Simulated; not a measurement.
Numerical settings for the americium ion Am+, [Rn] 5f7 7s1. All-electron calculation, Dirac Kohn-Sham, PBEsol, spin-unpolarised, spherical densities, point nucleus; open shells fill j = l - 1/2 first. Program: a radial shooting solver on a logarithmic mesh with Libxc functionals. The defaults (mesh step 0.008 in ln r, mesh end at 40 bohr or more with all orbitals vanishing there, Anderson mixing 0.5 over 9 steps, residual threshold near 1e-9 with the energy settled to 1e-9 hartree or 1e-11 of itself, here a cap of 58 iterations) give E = -30513.455 hartree and 5f7/2 at -7.903 eV in 16 iterations. Run on one thread of a shared host, so times are rough (Arm Neoverse V2): 0.22 s of CPU time, 0.22 s wall, 16 iterations on 2686 mesh points. Changes against that run (0 stands for a change within the tolerance of the run):

setting                     iterations  converged  E (mhartree)  e(5f7/2) (meV)  CPU (s)
mesh step in ln r 0.005             16        yes             0               0     0.34
mesh step in ln r 0.05              16        yes        +0.488         -0.0716     0.05
mesh step in ln r 0.012             16        yes             0               0     0.15
residual threshold 0.001            10        yes             0           +1.26     0.17
residual threshold 1e-13            22        yes             0               0     0.26
mixing 2.5                          18        yes             0               0     0.26
linear mixing, mixing 0.05          58         no         +2.55            -277     0.72
linear mixing, mixing 0.5           30        yes             0               0     0.34
mixing history 20                   20        yes             0               0     0.26
iteration cap 5                      5         no         +42.8       +1.76e+03      0.1

No run marked as converged misses the energy by more than 1 mhartree. A mesh that ends early acts as a hard wall.
